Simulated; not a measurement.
One change: `C=C([BH][AlH2])OC` becomes `C=C(C=N)OC`.

PBE0-D4/def2-TZVP geometries, multiplicity 1. Each molecule was computed in one conformer, which needn't be the lowest.

```json
{"property": "size of the dipole moment (B3LYP/def2-TZVPP) / D", "`C=C([BH][AlH2])OC`": "1.50"}
{"property": "LUMO energy (PBE/def2-TZVPP) / eV", "`C=C([BH][AlH2])OC`": "-3.10"}
{"property": "HOMO–LUMO gap (ωB97M-V/def2-TZVPP) / eV", "`C=C([BH][AlH2])OC`": "8.64"}
{"property": "LUMO energy (ωB97M-V/def2-TZVPP) / eV", "`C=C([BH][AlH2])OC`": "-0.38"}
{"property": "HOMO–LUMO gap (PBE/def2-TZVPP) / eV", "`C=C([BH][AlH2])OC`": "2.69"}
{"property": "HOMO energy (B3LYP/def2-TZVPP) / eV", "`C=C([BH][AlH2])OC`": "-6.67"}
```

Problem. What does the change do to each property? (Estimate.)

Solution. The program gave:
| property | `C=C(C=N)OC` | shift |
| --- | --- | --- |
| size of the dipole moment (B3LYP/def2-TZVPP) / D | 2.79 | 1.29 |
| LUMO energy (PBE/def2-TZVPP) / eV | -2.33 | 0.77 |
| HOMO–LUMO gap (ωB97M-V/def2-TZVPP) / eV | 10.57 | 1.93 |
| LUMO energy (ωB97M-V/def2-TZVPP) / eV | 0.81 | 1.19 |
| HOMO–LUMO gap (PBE/def2-TZVPP) / eV | 3.81 | 1.12 |
| HOMO energy (B3LYP/def2-TZVPP) / eV | -7.37 | -0.70 |

With PBE0 the HOMO falls by 0.71 eV and the LUMO rises by 0.90 eV, so the gap widens by about 1.61 eV. PBE moves the HOMO by -0.35 eV and ωB97M-V by -0.76 eV. Dipoles are sizes alone; their direction can turn.

B3LYP here is the variant with VWN-RPA as its local correlation; programs differ in this.

Positive LUMOs are unbound, so they and the gaps depend on the basis.

Wall-clock times of runs on species here (13 to 14 atoms): PBE0-D4/def2-TZVPP single point (2 runs), 3.3 to 4.7 s each; B97M-V/def2-TZVPP single point, 11 s; wB97M-V/def2-TZVPP single point (2 runs), 14 to 19 s each; PBE0-D4/def2-TZVP relaxation (2 runs), 50 to 72 s each; PBE0-D4/def2-TZVP vibrational analysis, 3.8 min. They ran on 4 threads of Arm Neoverse V1 or Arm Neoverse V2. The hosts were shared, and the program was a development build.
